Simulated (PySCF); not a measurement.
Start geometry of `[O+]#[C-]->[W](<-[C-]#[O+])(<-[C-]#[O+])(<-[C-]#[O+])(<-[C-]#[O+])<-[C-]#[O+]` (W(CO)6) from GFN2-xTB (Å):
```
atom  x, y, z in Å
W1     0.0617   -0.0772    0.0123
C2    -0.0273   -0.0167    2.0035
O3    -0.0787   -0.0115    3.1210
C4     0.1095    0.0104   -2.0212
O5     0.0074   -0.0121   -3.1789
C6     1.9993    0.0229   -0.0012
O7     3.1765    0.0075    0.0083
C8    -1.9636    0.0072   -0.0229
O9    -3.1521    0.0013    0.0461
C10   -0.0177    2.0026    0.0330
O11   -0.0439    3.1378    0.0320
C12    0.0282   -2.0077    0.0187
O13   -0.0687   -3.1166   -0.0283
```

What comes out of this run: PBE0-D3(BJ)/def2-SVP geometry optimisation, gas phase, def2 core potentials past Kr in PySCF 2.14.0?

```
atom  x, y, z in Å
W1     0.0029   -0.0042    0.0018
C2    -0.0161   -0.0150    2.0741
O3    -0.0304   -0.0209    3.2159
C4     0.0196    0.0075   -2.0703
O5     0.0295    0.0152   -3.2121
C6     2.0754    0.0020    0.0203
O7     3.2172    0.0053    0.0312
C8    -2.0692   -0.0097   -0.0178
O9    -3.2110   -0.0139   -0.0311
C10    0.0024    2.0678    0.0120
O11   -0.0001    3.2096    0.0177
C12    0.0043   -2.0770   -0.0077
O13    0.0061   -3.2187   -0.0118
```

The energy falls by 93.5 kJ/mol over 8 energy and gradient evaluations, the largest force component goes from 0.1226 to 3.7e-04 Eh/bohr, and the atoms move by 0.089 Å rms after alignment. The bond that changes most is W1–C12 (ends: tungsten bonded to 6 C; carbon bonded to O and W), which lengthens by 0.142 Å. Bonds longer at the end by more than 0.005 Å: 8 of 12; shorter: 4. Among the angles that change most is W1–C4–O5, from 172.7° to 179.9°. The orientation of the end geometry is arbitrary; only internal coordinates are fixed.

The run used 200 basis functions and 68 SCF cycles in all.

No PBE0-D3(BJ)/def2-SVP frequencies stand behind this structure, so it isn't proved a minimum.

The PBE0-D3(BJ)/def2-SVP geometry optimisation behind this (13 atoms in its input) took 2.7 min of wall time on 2 threads of Intel Xeon Platinum 8375C, with a peak memory of 1 GiB. The host was shared with other jobs, which can slow a run.
